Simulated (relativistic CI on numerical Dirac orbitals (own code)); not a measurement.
Energy levels of Mt⁵⁺

These numbers are calculated, not measured: Dirac-Coulomb-Breit CI, orbitals from a KLI potential per configuration, a model potential for QED, valence Slater integrals scaled by 0.85, P86 correlation energy added to each configuration (own radial code, finite nucleus).

CI space (outside the closed core [Xe] 4f14 5d10 5f14): 6s2 6p6 6d4, 6s2 6p6 6d3 7s, 6s2 6p6 6d3 7p, 6s2 6p6 6d3 6f, 6s2 6p6 6d2 7s 7p, 6s2 6p6 6d3 6g, 6s2 6p6 6d3 8s, 6s2 6p6 6d3 7d, 6s2 6p5 6d5, 6s2 6p6 6d3 8p, 6s2 6p6 6d2 6f 7s, 6s2 6p6 6d3 7f, 6s2 6p6 6d3 9s, 6s2 6p6 6d3 8d, 6s2 6p6 6d3 5g, 6s2 6p6 6d3 9p, 6s2 6p6 6d2 5g 6f, 6s2 6p6 6d2 6f 6g, 6s2 6p5 6d4 7s, 6s 6p6 6d5, 6s2 6p6 6d2 5g 7p, 6s2 6p6 6d2 6g 7p, 6s2 6p6 6d2 7s2, 6s2 6p6 6d 7s2 7p, 6s2 6p6 6d 6f 7s2, 6s2 6p6 6d 6g 7s2, 6s2 6p6 6d 7s2 8s, 6s2 6p6 6d 7s2 7d, 6s2 6p6 6d2 6f2, 6s2 6p6 6d 6f2 7s, 6s2 6p6 6d 6f2 7p, 6s2 6p6 6d 6f3, 6s2 6p6 6d 6f2 6g, 6s2 6p6 6d 6f2 8s, 6s2 6p6 6d 6f2 7d, 6s2 6p6 6d2 7p2, 6s2 6p6 6d 7s 7p2, 6s2 6p6 6d 7p3, 6s2 6p6 6d 6f 7p2, 6s2 6p6 6d 6g 7p2, 6s2 6p6 6d 7p2 8s, 6s2 6p6 6d 7p2 7d. Double excitations out of closed p, d and f shells are left out; levels of such configurations are missing from the list, as are those of other unlisted configurations, and high levels can miss mixing partners. These lack a partner that the ground configuration has and come out too high: 6s2 6p6 6d3 8p, 6s2 6p6 6d3 7f, 6s2 6p6 6d3 9s, 6s2 6p6 6d3 8d, 6s2 6p6 6d3 5g.

The lowest level is 6s2 6p6 6d4 3P_0, with 54 % of that term; Hund's rules for 6s2 6p6 6d4 give 5D with J = 0, of which the calculation keeps J, while another term leads.

| No. | Configuration | Term | J | E (cm⁻¹) | % | Landé g | Lifetime (s) |
| --- | --- | --- | --- | --- | --- | --- | --- |
| 1 | 6s2 6p6 6d4 | 3P | 0 | 0.0 | 54 |  |  |
| 2 | 6s2 6p6 6d4 | 5D | 1 | 14510.8 | 66 | 1.500 | 1.13e-02 |
| 3 | 6s2 6p6 6d4 | 5D | 2 | 22496.7 | 65 | 1.344 | 6.50e-02 |
| 4 | 6s2 6p6 6d4 | 3F | 4 | 25119.5 | 32 | 1.146 |  |
| 5 | 6s2 6p6 6d4 | 5D | 3 | 26193.7 | 46 | 1.267 | 7.95e-01 |
| 6 | 6s2 6p6 6d4 | 5D | 0 | 35947.4 | 61 |  | 2.80e-03 |
| 7 | 6s2 6p6 6d4 | 3F | 2 | 38402.6 | 34 | 1.043 | 5.08e-03 |
| 8 | 6s2 6p6 6d4 | 3H | 4 | 39331.6 | 42 | 1.139 | 1.04e-02 |
| 9 | 6s2 6p6 6d4 | 3G | 3 | 40714.4 | 47 | 1.061 | 8.45e-03 |
| 10 | 6s2 6p6 6d4 | 3P | 1 | 42002.9 | 43 | 1.178 | 8.78e-03 |
| 11 | 6s2 6p6 6d4 | 3H | 5 | 44972.4 | 69 | 1.084 | 1.61e-02 |
| 12 | 6s2 6p6 6d4 | 3D | 2 | 46709.0 | 35 | 1.203 | 2.24e-02 |
| 13 | 6s2 6p6 6d4 | 3H | 6 | 48031.5 | 58 | 1.097 | 3.16e+00 |
| 14 | 6s2 6p6 6d4 | 3F | 3 | 49530.0 | 43 | 1.143 | 1.10e-02 |
| 15 | 6s2 6p6 6d4 | 3G | 4 | 49970.0 | 60 | 1.032 | 3.42e-02 |
| 16 | 6d3(4F) 7s | 5F | 1 | 51413.3 | 68 | 0.278 | 1.40e-02 |
| 17 | 6s2 6p6 6d4 | 3F | 2 | 54372.6 | 36 | 1.042 | 5.32e-03 |
| 18 | 6d3(4F) 7s | 5F | 2 | 57554.1 | 41 | 1.065 | 7.39e-03 |
| 19 | 6s2 6p6 6d4 | 3F | 4 | 58190.7 | 42 | 1.225 | 4.70e-03 |
| 20 | 6s2 6p6 6d4 | 3F | 3 | 61712.3 | 40 | 1.121 | 2.76e-03 |
| 21 | 6s2 6p6 6d4 | 3D | 1 | 65267.9 | 69 | 0.790 | 2.35e-03 |
| 22 | 6s2 6p6 6d4 | 1G | 4 | 65525.6 | 37 | 1.107 | 5.87e-03 |
| 23 | 6s2 6p6 6d4 | 3G | 5 | 65705.7 | 60 | 1.153 | 7.04e-03 |
| 24 | 6s2 6p6 6d4 | 3P | 2 | 66112.2 | 39 | 1.277 | 1.17e-02 |
| 25 | 6d3(4F) 7s | 5F | 3 | 66986.9 | 80 | 1.226 | 5.85e-03 |
| 26 | 6s2 6p6 6d4 | 1S | 0 | 68096.1 | 47 |  | 3.19e-03 |
| 27 | 6s2 6p6 6d4 | 1I | 6 | 69059.5 | 58 | 1.070 | 6.18e-03 |
| 28 | 6s2 6p6 6d4 | 3F | 2 | 69676.6 | 43 | 1.111 | 3.25e-03 |
| 29 | 6s2 6p6 6d4 | 1F | 3 | 72783.2 | 41 | 1.091 | 5.05e-03 |
| 30 | 6d3(4P) 7s | 5P | 1 | 73703.6 | 53 | 1.921 | 5.30e-03 |
| 31 | 6d3(4P) 7s | 5P | 2 | 73981.5 | 22 | 1.292 | 3.57e-03 |
| 32 | 6d3(4F) 7s | 5F | 4 | 74541.4 | 63 | 1.253 | 7.08e-03 |
| 33 | 6d3(4F) 7s | 5F | 5 | 79247.2 | 39 | 1.243 | 5.85e-03 |
| 34 | 6s2 6p6 6d4 | 3P | 1 | 80317.2 | 54 | 1.414 | 2.59e-03 |
| 35 | 6s2 6p6 6d4 | 3F | 3 | 80696.0 | 50 | 1.027 | 4.87e-03 |
| 36 | 6s2 6p6 6d4 | 1G | 4 | 81077.2 | 37 | 1.007 | 4.28e-03 |
| 37 | 6s2 6p6 6d4 | 3F | 2 | 81895.8 | 25 | 0.981 | 2.45e-03 |
| 38 | 6s2 6p6 6d4 | 3P | 0 | 82795.7 | 35 |  | 1.05e-02 |
| 39 | 6d3(4F) 7s | 3F | 2 | 84497.9 | 28 | 1.098 | 2.53e-03 |
| 40 | 6d3(2G) 7s | 3G | 3 | 85757.9 | 34 | 1.104 | 3.69e-03 |
| 41 | 6d3(2H) 7s | 3H | 4 | 86848.5 | 32 | 1.021 | 3.51e-03 |
| 42 | 6d3(2D) 7s | 3D | 1 | 87567.3 | 24 | 1.127 | 2.00e-03 |
| 43 | 6d3(4P) 7s | 5P | 3 | 88743.5 | 60 | 1.399 | 3.06e-03 |
| 44 | 6s2 6p6 6d4 | 3F | 4 | 89030.3 | 44 | 1.144 | 1.95e-03 |
| 45 | 6d3(2P) 7s | 3P | 0 | 89946.2 | 59 |  | 2.33e-03 |

Energies count from the lowest computed level; lifetimes are radiative, by E1, M1, E2 decay to levels of this space only; some are left blank where a channel outside the calculation adds to the decay or the decay crosses a small, uncertain gap. Percentages are summed over parent terms; the parents shown are those of the largest component, closed shells are left out there.

The mean weight of the leading LS term, summed over parents, in these 45 levels is 47 %, and that of the leading jj configuration (from the same eigenvectors) 67 %, so jj coupling describes them better and the LS labels are nominal.

At this charge configurations can still be misplaced by up to about 7 % of their energy. Levels and lines within the n = 5 or 6 shells can be off by up to 10 % or somewhat more, and those that change n by about 2 %, since core polarisation is missing.

LS names give the leading component of a level, which can be under half, so a name can repeat, a term be missing and a line seem to break the LS rules.

Timing: the run behind this took 20 s on one thread of Arm Neoverse V1. The host was shared with other jobs, which can slow a run.
